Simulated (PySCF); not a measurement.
**[ThSF]+ at several levels of theory**

Computed with PySCF 2.14.0 (density fitting, no spin-orbit coupling) at the geometry relaxed with PBE0:

```xyz
3
[ThSF]+ (singlet)
Th   -0.1373    0.0000   -0.4032
S     1.7867    0.0000    0.9109
F    -1.7474    0.0000    0.8208
```

| level | basis | state | HOMO (eV) | gap (eV) | charge on Th1 (e) | population of f-type functions on Th1 (core shells left out) | dipole about the centre of mass (D) | largest force component (eV/Å) |
| --- | --- | --- | --- | --- | --- | --- | --- | --- |
| PBE0 | Th Stuttgart RSC 1997 with ECP60, S def2-SVP, F def2-SVP | singlet | -12.23 | 4.23 | 1.35 | 0.68 | 6.32 | 0.02 |
| HF | the same | singlet | -14.47 | 8.85 | 1.63 | 0.51 | 7.80 | 0.74 |
| PBE0 | Th Stuttgart RSC 1997 with ECP60, S def2-TZVP, F def2-TZVP | singlet | -12.14 | 4.18 | 1.66 | 0.61 | 6.19 | 0.28 |

Charges are Mulliken's, which hang on the basis. The relaxation used the grid (50, 194), these runs (75, 302) or, all-electron (x2c bases, spin-free X2C Hamiltonian), (99, 590).

Q: What does BLYP with Th Stuttgart RSC 1997 with ECP60, S def2-SVP, F def2-SVP give here?

A: state singlet, HOMO (eV) -10.93, gap (eV) 2.18, charge on Th1 (e) 1.19, population of f-type functions on Th1 (core shells left out) 0.78, dipole about the centre of mass (D) 5.66, largest force component (eV/Å) 1.00. Time: 5.9 s on 2 threads of Intel(R) Xeon(R) 6975P-C (Granite Rapids), with other jobs on the host, from an already converged density.

In the first row's basis the gap widens with exact exchange: 2.2 eV for BLYP (none); 4.2 eV for PBE0 (a fixed share); 8.8 eV for Hartree–Fock (rising or full at long range).

No other spin state of this charge was computed.
